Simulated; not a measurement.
Nudged elastic band run: AlCl2H4InO2

input.yaml

```yaml
crystal:
  periodic: [false, false, false]
  atoms:
    - { symbol: In, position_ang: [-0.286249, 0.29914, 0.577836] }
    - { symbol: O, position_ang: [-0.593809, -1.062568, 2.043089] }
    - { symbol: H, position_ang: [-1.202553, -1.76215, 1.72437] }
    - { symbol: Cl, position_ang: [2.207596, 0.530254, -0.059669] }
    - { symbol: Cl, position_ang: [-1.706045, 0.741442, -1.271704] }
    - { symbol: O, position_ang: [0.333478, 2.06241, 1.730985] }
    - { symbol: Al, position_ang: [2.141712, 2.426043, 1.387992] }
    - { symbol: H, position_ang: [2.996363, 2.118776, 2.693913] }
    - { symbol: H, position_ang: [2.327588, 3.695685, 0.456145] }
    - { symbol: H, position_ang: [0.037818, 2.037669, 2.662843] }
basis:
  gaussian: { orbitals: def2-SVP }
hamiltonian:
  xc: blyp
neb:
  order_check: false
  images: 7
  f_tol: 0.05
  max_iterations: 60
  final_atoms:
    - { symbol: In, position_ang: [0.46596729, 0.19065017, 0.1531054] }
    - { symbol: O, position_ang: [-0.61549653, -0.42473303, 2.14533132] }
    - { symbol: H, position_ang: [-1.5839268, -0.28100088, 2.09517762] }
    - { symbol: Cl, position_ang: [2.05453991, -1.47753294, -0.41844587] }
    - { symbol: Cl, position_ang: [-1.41022321, 0.62408095, -1.25509763] }
    - { symbol: O, position_ang: [0.94710049, 1.63865759, 1.53561464] }
    - { symbol: Al, position_ang: [1.93200107, 3.05154506, 1.67435096] }
    - { symbol: H, position_ang: [2.78445325, 3.55473133, 0.42446408] }
    - { symbol: H, position_ang: [1.91432194, 3.78516555, 3.08545704] }
    - { symbol: H, position_ang: [-0.23283843, 0.4251372, 2.50584244] }
  initial_path:
    images:
      - { positions_ang: [[-0.286249, 0.29914, 0.577836], [-0.593809, -1.062568, 2.043089], [-1.202553, -1.76215, 1.72437], [2.207596, 0.530254, -0.059669], [-1.706045, 0.741442, -1.271704], [0.333478, 2.06241, 1.730985], [2.141712, 2.426043, 1.387992], [2.996363, 2.118776, 2.693913], [2.327588, 3.695685, 0.456145], [0.037818, 2.037669, 2.662843]] }
      - { positions_ang: [[-0.20723193, 0.2266729, 0.42748201], [-0.45498738, -0.79761145, 2.11116449], [-1.14162115, -1.39194836, 1.94935706], [2.20007813, 0.39894791, -0.34009806], [-1.79118965, 0.5625916, -1.27995341], [0.37688901, 2.07697802, 1.47914589], [2.04138741, 2.44883389, 1.52707412], [2.9086041, 1.93688418, 2.65374162], [2.2247869, 3.76945333, 0.94841787], [0.09918357, 1.85589898, 2.46946843]] }
      - { positions_ang: [[-0.12821487, 0.15420581, 0.27712801], [-0.31616577, -0.53265491, 2.17923998], [-1.08068929, -1.02174672, 2.17434411], [2.19256027, 0.26764183, -0.62052713], [-1.87633431, 0.3837412, -1.28820283], [0.42030002, 2.09154605, 1.22730677], [1.94106281, 2.47162478, 1.66615624], [2.8208452, 1.75499235, 2.61357024], [2.12198579, 3.84322165, 1.44069074], [0.16054914, 1.67412896, 2.27609386]] }
      - { positions_ang: [[-0.0491978, 0.08173871, 0.12677402], [-0.17734415, -0.26769836, 2.24731548], [-1.01975744, -0.65154508, 2.39933117], [2.1850424, 0.13633574, -0.90095619], [-1.96147896, 0.20489081, -1.29645224], [0.46371103, 2.10611407, 0.97546766], [1.84073822, 2.49441567, 1.80523837], [2.7330863, 1.57310053, 2.57339886], [2.01918469, 3.91698998, 1.9329636], [0.22191471, 1.49235893, 2.08271929]] }
      - { positions_ang: [[0.02981927, 0.00927162, -0.02357997], [-0.03852254, -0.00274181, 2.31539097], [-0.95882559, -0.28134344, 2.62431822], [2.17752454, 0.00502965, -1.18138526], [-2.04662361, 0.02604041, -1.30470166], [0.50712205, 2.1206821, 0.72362854], [1.74041362, 2.51720655, 1.94432049], [2.6453274, 1.3912087, 2.53322748], [1.91638359, 3.9907583, 2.42523647], [0.28328028, 1.31058891, 1.88934471]] }
      - { positions_ang: [[0.13885627, 0.05461626, 0.02059137], [-0.18276603, -0.10823962, 2.27287606], [-1.11510089, -0.2812578, 2.49203307], [2.14677838, -0.365611, -0.99065041], [-1.88752351, 0.17555054, -1.29230065], [0.61711666, 2.00017597, 0.92662507], [1.78831049, 2.65079118, 1.8768281], [2.68010886, 1.93208936, 2.00603663], [1.91586818, 3.93936012, 2.59029161], [0.1542506, 1.08922598, 2.04346915]] }
      - { positions_ang: [[0.24789328, 0.09996089, 0.06476271], [-0.32700953, -0.21373742, 2.23036115], [-1.27137619, -0.28117216, 2.35974792], [2.11603222, -0.73625164, -0.79991556], [-1.72842341, 0.32506068, -1.27989965], [0.72711127, 1.87966985, 1.12962159], [1.83620735, 2.78437581, 1.80933572], [2.71489033, 2.47297002, 1.47884578], [1.91535277, 3.88796193, 2.75534676], [0.02522093, 0.86786306, 2.19759358]] }
      - { positions_ang: [[0.35693029, 0.14530553, 0.10893406], [-0.47125303, -0.31923523, 2.18784624], [-1.4276515, -0.28108652, 2.22746277], [2.08528606, -1.10689229, -0.60918072], [-1.56932331, 0.47457081, -1.26749864], [0.83710588, 1.75916372, 1.33261812], [1.88410421, 2.91796043, 1.74184334], [2.74967179, 3.01385067, 0.95165493], [1.91483736, 3.83656374, 2.9204019], [-0.10380875, 0.64650013, 2.35171801]] }
      - { positions_ang: [[0.46596729, 0.19065017, 0.1531054], [-0.61549653, -0.42473303, 2.14533132], [-1.5839268, -0.28100088, 2.09517762], [2.05453991, -1.47753294, -0.41844587], [-1.41022321, 0.62408095, -1.25509763], [0.94710049, 1.63865759, 1.53561464], [1.93200107, 3.05154506, 1.67435096], [2.78445325, 3.55473133, 0.42446408], [1.91432194, 3.78516555, 3.08545704], [-0.23283843, 0.4251372, 2.50584244]] }
```

Command:

```bash
$ dft run input.yaml --threads 4 --pin off --max-ram 5120MiB --backend cpu --events-out ev --progress --plain --runs-dir out
```

Output, in part (warnings, iteration lines, the closing report on the highest movable image, with atoms numbered from 0):

```
NEB end point (image 0): max|allowed force component| = 3.013e-2 eV/Å (the criterion of neb.relax_end_points is 1.000e-2)
NEB end point (image 8): max|allowed force component| = 2.055e-2 eV/Å (the criterion of neb.relax_end_points is 1.000e-2)
NEB iter   1: max|band force component| = 2.783e1 eV/Å  barrier→ = 7.9012 eV  barrier← = 7.4789 eV  Δτ_max = 0.2000 Å  (267 SCF iters)
NEB iter   2: max|band force component| = 1.103e1 eV/Å  barrier→ = 2.9138 eV  barrier← = 2.4915 eV  Δτ_max = 0.2000 Å  (246 SCF iters)
NEB iter   3: max|band force component| = 5.415e0 eV/Å  barrier→ = 1.4515 eV  barrier← = 1.0292 eV  Δτ_max = 0.1989 Å  (233 SCF iters)
NEB iter   4: max|band force component| = 1.680e0 eV/Å  barrier→ = 1.0156 eV  barrier← = 0.5932 eV  Δτ_max = 0.1989 Å  (226 SCF iters)
NEB iter   5: max|band force component| = 1.178e0 eV/Å  barrier→ = 0.9371 eV  barrier← = 0.5148 eV  Δτ_max = 0.1995 Å  (211 SCF iters)
NEB iter   6: max|band force component| = 6.274e-1 eV/Å  barrier→ = 0.8778 eV  barrier← = 0.4554 eV  Δτ_max = 0.2000 Å  (212 SCF iters)
NEB iter   7: max|band force component| = 6.669e-1 eV/Å  barrier→ = 0.8422 eV  barrier← = 0.4199 eV  Δτ_max = 0.1001 Å  (218 SCF iters)
NEB iter   8: max|band force component| = 4.296e-1 eV/Å  barrier→ = 0.8226 eV  barrier← = 0.4003 eV  CI = image 4  Δτ_max = 0.1003 Å  (210 SCF iters)
NEB iter   9: max|band force component| = 2.270e-1 eV/Å  barrier→ = 0.8215 eV  barrier← = 0.3992 eV  CI = image 4  Δτ_max = 0.1001 Å  (210 SCF iters)
NEB iter  10: max|band force component| = 1.227e-1 eV/Å  barrier→ = 0.8091 eV  barrier← = 0.3868 eV  CI = image 4  Δτ_max = 0.0999 Å  (212 SCF iters)
NEB iter  11: max|band force component| = 3.990e-1 eV/Å  barrier→ = 0.7983 eV  barrier← = 0.3760 eV  CI = image 4  Δτ_max = 0.0500 Å  (209 SCF iters)
NEB iter  12: max|band force component| = 1.445e-1 eV/Å  barrier→ = 0.7933 eV  barrier← = 0.3710 eV  CI = image 4  Δτ_max = 0.1000 Å  (212 SCF iters)
NEB iter  13: max|band force component| = 1.714e-1 eV/Å  barrier→ = 0.7830 eV  barrier← = 0.3607 eV  CI = image 4  Δτ_max = 0.0500 Å  (209 SCF iters)
NEB iter  14: max|band force component| = 1.048e-1 eV/Å  barrier→ = 0.7779 eV  barrier← = 0.3556 eV  CI = image 4  Δτ_max = 0.0999 Å  (212 SCF iters)
NEB iter  15: max|band force component| = 9.939e-2 eV/Å  barrier→ = 0.7676 eV  barrier← = 0.3453 eV  CI = image 4  Δτ_max = 0.1000 Å  (207 SCF iters)
NEB iter  16: max|band force component| = 9.318e-2 eV/Å  barrier→ = 0.7573 eV  barrier← = 0.3350 eV  CI = image 4  Δτ_max = 0.0999 Å  (208 SCF iters)
NEB iter  17: max|band force component| = 8.699e-2 eV/Å  barrier→ = 0.7471 eV  barrier← = 0.3248 eV  CI = image 4  Δτ_max = 0.1000 Å  (208 SCF iters)
NEB iter  18: max|band force component| = 3.045e-1 eV/Å  barrier→ = 0.7373 eV  barrier← = 0.3150 eV  CI = image 4  Δτ_max = 0.0504 Å  (210 SCF iters)
NEB iter  19: max|band force component| = 1.274e-1 eV/Å  barrier→ = 0.7326 eV  barrier← = 0.3103 eV  CI = image 4  Δτ_max = 0.0999 Å  (213 SCF iters)
NEB iter  20: max|band force component| = 5.878e-1 eV/Å  barrier→ = 0.7234 eV  barrier← = 0.3011 eV  CI = image 4  Δτ_max = 0.0501 Å  (207 SCF iters)
NEB iter  21: max|band force component| = 1.508e-1 eV/Å  barrier→ = 0.7190 eV  barrier← = 0.2967 eV  CI = image 4  Δτ_max = 0.0999 Å  (211 SCF iters)
NEB iter  22: max|band force component| = 1.180e-1 eV/Å  barrier→ = 0.7108 eV  barrier← = 0.2885 eV  CI = image 4  Δτ_max = 0.0999 Å  (203 SCF iters)
NEB iter  23: max|band force component| = 6.925e-2 eV/Å  barrier→ = 0.7035 eV  barrier← = 0.2812 eV  CI = image 4  Δτ_max = 0.1000 Å  (208 SCF iters)
NEB iter  24: max|band force component| = 7.232e-2 eV/Å  barrier→ = 0.6970 eV  barrier← = 0.2747 eV  CI = image 4  Δτ_max = 0.0500 Å  (206 SCF iters)
NEB iter  25: max|band force component| = 6.125e-2 eV/Å  barrier→ = 0.6940 eV  barrier← = 0.2717 eV  CI = image 4  Δτ_max = 0.0500 Å  (210 SCF iters)
NEB iter  26: max|band force component| = 6.768e-2 eV/Å  barrier→ = 0.6913 eV  barrier← = 0.2690 eV  CI = image 4  Δτ_max = 0.0250 Å  (211 SCF iters)
NEB iter  27: max|band force component| = 7.900e-2 eV/Å  barrier→ = 0.6900 eV  barrier← = 0.2677 eV  CI = image 4  Δτ_max = 0.0125 Å  (213 SCF iters)
NEB iter  28: max|band force component| = 5.283e-2 eV/Å  barrier→ = 0.6894 eV  barrier← = 0.2671 eV  CI = image 4  Δτ_max = 0.0125 Å  (189 SCF iters)
NEB iter  29: max|band force component| = 6.874e-2 eV/Å  barrier→ = 0.6888 eV  barrier← = 0.2665 eV  CI = image 4  Δτ_max = 0.0062 Å  (182 SCF iters)
NEB iter  30: max|band force component| = 4.978e-2 eV/Å  barrier→ = 0.6885 eV  barrier← = 0.2662 eV  CI = image 4  Δτ_max = 0.0125 Å  (169 SCF iters)
NEB iter  31: max|band force component| = 4.704e-2 eV/Å  barrier→ = 0.6879 eV  barrier← = 0.2656 eV  CI = image 4  Δτ_max = 0.0000 Å  (232 SCF iters)
Total energy: -40964.32765685 eV, -1505.4112747708 hartree
Atom 0 at     0.015398     0.359399    -0.065453 Å, force     0.006352     0.005541     0.001616 eV/Å
Atom 1 at    -0.198907    -0.589516     1.896101 Å, force     0.007534     0.015316    -0.003296 eV/Å
Atom 2 at    -1.125685    -0.654346     2.206763 Å, force     0.003339     0.002325     0.001720 eV/Å
Atom 3 at     1.814355    -0.472878    -1.368629 Å, force    -0.009585    -0.000218    -0.005064 eV/Å
Atom 4 at    -2.054775     1.041267    -1.010269 Å, force    -0.005147     0.005583     0.005426 eV/Å
Atom 5 at     0.751429     1.557118     1.617251 Å, force     0.062092     0.036789     0.001004 eV/Å
Atom 6 at     1.930676     2.764027     2.058766 Å, force    -0.039379    -0.022924    -0.028892 eV/Å
Atom 7 at     2.610894     2.630422     3.487172 Å, force    -0.017357     0.017488     0.012104 eV/Å
Atom 8 at     2.209498     3.911381     0.998970 Å, force     0.017878    -0.000206     0.001008 eV/Å
Atom 9 at     0.303015     0.539826     2.125128 Å, force    -0.025728    -0.059694     0.014375 eV/Å
Dipole moment:    -0.108534     0.152839     0.542521 e Å
```

It converged. The band force fell under the threshold earlier too, but the program's further tests of the path sent the band on. The profile has 2 maxima (images 4, 6) with wells between them (image 5): this band takes more than one step, which may be the mechanism or a detour left from its start path. A vibrational analysis at the climbing image gives one clearly imaginary mode, 814i cm⁻¹: a first-order saddle point. The orbitals stay closed-shell, which can raise the energy where a bond breaks towards radicals; this wasn't checked here.

Final band (atoms are numbered from 1 in the order of the input):

```csv
image,path coordinate (Å),energy (kcal/mol),Cl4–Al7 (Å),O6–H10 (Å),O2–H10 (Å)
0,0.00,0.0,2.39,0.98,3.22
1,0.91,2.0,2.51,0.98,2.55
2,1.83,10.3,3.36,0.99,2.11
3,2.74,12.2,4.20,1.00,1.88
4,3.66,15.9,4.72,1.22,1.26
5,5.17,10.9,5.08,2.09,0.99
6,6.67,12.3,5.03,2.03,1.00
7,8.16,10.9,4.99,1.97,1.00
8,9.65,9.7,4.99,1.95,1.00
```

Run time: 5.3 min on 4 threads of Arm Neoverse V2, on a shared host, peak memory 0.2 GiB.
